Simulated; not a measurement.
Another site gives an ion 0.65 eV lower (`O=S(O)(O)=[OH+]`) at the level frozen-core CCSD(T)/cc-pVTZ // PBE0-D3(BJ)/def2-TZVP.

Level of theory: frozen-core CCSD(T)/cc-pVTZ // PBE0-D3(BJ)/def2-TZVP.

Input:
```yaml
crystal:
  periodic: [false, false, false]
  atoms:
    - { symbol: O, position_ang: [-0.828124, -1.541291, -0.357626] }
    - { symbol: S, position_ang: [-0.546368, -0.178455, -0.471014] }
    - { symbol: O, position_ang: [-0.202547, 0.565455, -1.607786] }
    - { symbol: O, position_ang: [-1.325829, 0.60208, 0.580355] }
    - { symbol: O, position_ang: [1.124305, -0.079765, 0.450432] }
    - { symbol: H, position_ang: [-1.326065, 1.568032, 0.431304] }
    - { symbol: H, position_ang: [1.296677, -0.843435, 1.031903] }
    - { symbol: H, position_ang: [1.872352, 0.046765, -0.161977] }
basis:
  gaussian: { orbitals: cc-pVTZ }
correlation:
  method: ccsd_t
total_charge: 1
```

Output:

```
Functional definition: HF
1183 factors; integrals over basis functions are off by at most 1.0e-3 eV
mean field evaluation 1: about -18999.2506 eV, gradient 7.0e1 eV
mean field evaluation 2: about -18999.6378 eV, gradient 7.0e1 eV
mean field evaluation 4: about -19007.0538 eV, gradient 5.0e0 eV
mean field evaluation 8: about -19007.1266 eV, gradient 5.5e-1 eV
mean field evaluation 16: about -18999.2519 eV, gradient 7.0e1 eV
mean field -19007.12741951 eV, -698.4990491733 hartree, gradient 1.6e-6 eV, S^2 0.000000; 0 other end points of the search recorded, 0 dependent functions left out
9 core orbitals not correlated
reference -19007.12741951 eV, -698.4990491733 hartree; 16, 16 occupied and 171, 171 virtual orbitals, 1183 factors
second order -31.28968717 eV of doubles, -0.00000000 eV of singles
cycle   1  -30.19172639 eV  change     1.1e0 eV  update   1.4e-1
cycle   2  -31.00096163 eV  change   -8.1e-1 eV  update   4.5e-2
cycle   3  -31.19272947 eV  change   -1.9e-1 eV  update   2.0e-2
cycle   4  -31.16733801 eV  change    2.5e-2 eV  update   5.1e-3
cycle   5  -31.16175639 eV  change    5.6e-3 eV  update   2.1e-3
cycle   6  -31.16369850 eV  change   -1.9e-3 eV  update   6.8e-4
cycle   7  -31.16325713 eV  change    4.4e-4 eV  update   2.2e-4
cycle   8  -31.16312540 eV  change    1.3e-4 eV  update   6.9e-5
cycle   9  -31.16316684 eV  change   -4.1e-5 eV  update   2.3e-5
cycle  10  -31.16316606 eV  change    7.8e-7 eV  update   9.8e-6
perturbative correction -1.34237370 eV, -0.0493313236 hartree
Total energy: -19039.63295927 eV, -699.6936057263 hartree
```

Cost: around 2.3 core-minutes (rough).
